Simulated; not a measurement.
`[NH2][GaH][BH][SiH3]` + `[CH3][AlH][CH]=O` → `[SiH3][BH][GaH2]` + `[CH3][Al]([NH2])[CH]=O`  (redistribution)

Program: an electronic-structure code. Geometries: PBE0-D4/def2-TZVP. ΔE: electronic, gas phase. CBS: MP2 limit from def2 TZ/QZ plus the TZ coupled-cluster correction, frozen cores. DFT in def2-TZVPP. B3LYP here is the variant with VWN-RPA as its local correlation; programs differ in this. For Ga outer-core shells are correlated without core-valence functions, which leaves a few kJ/mol of doubt a bond. Scalar relativity is left out up to krypton. One conformer a species, not always the lowest.

```csv
level,ΔE (kcal/mol),difference from CCSD(T)/CBS
PBE-D4,-13.3,-1.4
r2SCAN-D4,-14.2,-2.3
PBE0-D4,-13.3,-1.4
B3LYP-D4,-13.6,-1.7
ωB97X-V,-12.6,-0.7
ωB97M-V,-13.5,-1.6
PBE,-13.3,-1.4
PBE0,-13.3,-1.4
B3LYP,-13.6,-1.7
HF/def2-TZVPP,-13.1,-1.2
MP2/def2-TZVPP,-12.1,-0.2
CCSD/def2-TZVPP,-12.5,-0.6
CCSD(T)/def2-TZVPP,-12.3,-0.4
MP2/def2-QZVPP,-11.9,0.0
HF/CBS(def2),-13.3,-1.4
CCSD/CBS(def2),-12.2,-0.3
CCSD(T)/CBS,-11.9,0
```

Largest T1 diagnostic among the species: 0.015.

In def2-TZVPP, CCSD(T) changes the Hartree–Fock value by +0.8 kcal/mol (the triples alone add +0.2 kcal/mol) and MP2 changes it by +1.1 kcal/mol.

CCSD(T)/CBS has its own doubt, a few kJ/mol and more with outer-core shells, so smaller differences from it don't rank the levels.

Wall times of runs on species here (9 to 11 atoms): PBE-D4/def2-TZVPP single point (4 runs), 1.1 to 2.8 s each; r2SCAN-D4/def2-TZVPP single point (4 runs), 1.9 to 4.9 s each; MP2/def2-QZVPP single point (4 runs), 9 to 26 s each; PBE0-D4/def2-TZVP vibrational analysis (3 runs), 43 s to 2.5 min each. They ran on 2 to 4 threads of AMD EPYC 9R45 or Arm Neoverse V1. The hosts were shared, and the program was a development build.
